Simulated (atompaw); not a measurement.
# PBEsol PAW (atompaw) dataset for Co, scalar-relativistic all-electron reference.

Input for atompaw 4.2.0.5:

```
Co 27
GGA-PBESOL scalarrelativistic loggrid 1500 logderivrange -10 5 376
4 4 3 0 0 0
4 1 0
3 2 7
0 0 0
c
c
v
v
c
v
v
v
2
1.40 1.15 1.15 0.75
n
n
y
0.9
n
custom rrkj gramschmidtortho sinc
bessel
1.30
1.20
0.90
1.40
1.40
1.10
PWSCFOUT
UPFDX 0.0125d0 UPFXMIN -7.d0 UPFZMESH 27.d0
END
```

Command:

```bash
atompaw < Co.input > Co.log
```

Output (summary file):

```
[... start of the log left out ...]
   Valence                  :     -373.59760328645370

 PAW parameters:
       lmax =            2
         rc =    1.4045370778305550
        irc =         1014
   rc_shape =    1.1503304702437327
    rc_vloc =    1.1503304702437327
    rc_core =   0.75256826630056939
   Vloc: truncated form - Vps(r)=A.sin(qr)/r for r<rc
   Projector type: RRKJ pseudization + Gram-Schmidt ortho.
   Sinc^2 compensation charge shape zeroed at   1.1503E+00

 Number of basis functions     6
 No.   n  nodes  l      Energy         Cp coeff         Occ
  1    3    2    0   -0.7506980E+01  0.1000000E+01  0.2000000E+01
  2    4    3    0   -0.4034641E+00  0.7987179E+01  0.2000000E+01
  3    3    1    1   -0.4814934E+01  0.1000000E+01  0.6000000E+01
  4    4    2    1   -0.9167831E-01  0.2655083E+00  0.0000000E+00
  5    3    0    2   -0.6048821E+00  0.1000000E+01  0.7000000E+01
  6  999    1    2    0.9000000E+00  0.2355471E+00  0.0000000E+00

 Eigenvalues of overlap operator (in the basis of projectors):
    1       -1.12369241E-02
    2        1.77345127E-03
    3        1.98489320E-01
    4        6.14054719E+00
    5        2.45514298E+01
    6        3.08103812E+02

The overlap operator has at least one negative eigenvalue!
It might be not positive definite...
Program is stopping.
This probably means that your projectors are too similar
or that your PAW basis is incomplete.
Advice: try to change your input parameters (f.i. : reference energies).
```

The run stopped because the overlap operator built from these waves and projectors is not positive definite.

The run took about 6.5 s on one core of a shared server CPU.
